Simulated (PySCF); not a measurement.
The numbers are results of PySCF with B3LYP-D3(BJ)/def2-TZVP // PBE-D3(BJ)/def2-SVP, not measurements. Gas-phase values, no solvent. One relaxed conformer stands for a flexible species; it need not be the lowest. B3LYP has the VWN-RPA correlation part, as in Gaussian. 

Reference species: [Mn(formamidinato)2] (excited doublet) (neutral, multiplicity 2).

```yaml
coordination_number: 6
spin population on the central atom (Mulliken): 1.08
highest_occupied_spin_orbital: -4.87 eV
```

Changed species: [Co(formamidinato)2] (doublet; the order of the spin states depends on the level) (M = Co, multiplicity 2; the reference has M = Mn, multiplicity 2).

Q: Give the shifts of the coordination number, spin population on the central atom (Mulliken) and highest occupied spin orbital.

A: the coordination number is nearly the same; the spin population on the central atom (Mulliken) falls by 0.09, to 0.99; the highest occupied spin orbital decreases by 0.40 eV, to -5.27 eV.
